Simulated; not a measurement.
Reactions of `CCC(C)(C)O`.

Calculated with an electronic-structure code (gas phase, PBE0-D4/def2-TZVP geometries, no zero-point term in ΔE). CCSD(T)/CBS is the MP2 limit (def2-TZVPP, def2-QZVPP) plus CCSD(T) − MP2 in def2-TZVPP, frozen cores. This one scheme is used for every species. Triplets are unrestricted, without spin–orbit coupling. Each species was taken in one conformer, which may not be the lowest.

(1) Order these by ΔE at CCSD(T)/CBS, lowest first. (Best estimate.)
A. `CCC(C)(C)O` + `O=C(O)O` → `COC(=O)O` + tert-butanol
B. `CCC(C)(C)O` → `COC(C)(C)C`
C. `CCC(C)(C)O` → `CC(C)(C)CO`
D. `CCC(C)(C)O` + H₂ → `CCC(C)O` + CH₄
E. `CCC(C)(C)O` + acetic acid → `CCC(C)(C)OC(C)=O` + H₂O
F. `CCC(C)(C)O` → `CCCOCC`
G. `CCC(C)(C)O` → `CCCCCO`
H. `CCC(C)(C)O` → `[CH2]` (triplet) + `CCC(C)O`

Largest T1 diagnostic: 0.015, for `CC(=O)O`.

Answers

(1) D (-54.8 kJ/mol), E (-7.2 kJ/mol), C (+12.6 kJ/mol), G (+31.1 kJ/mol), A (+39.9 kJ/mol), B (+47.9 kJ/mol), F (+60.9 kJ/mol), H (+448.3 kJ/mol).

Wall-clock times of runs on species here: PBE0-D4/def2-TZVP vibrational analysis (8 runs), 0.15 s to 2.1 min each. They ran on 2 to 4 threads of various AMD EPYC, Arm Neoverse and Intel Xeon processors (where recorded). Some shared hosts; development build.
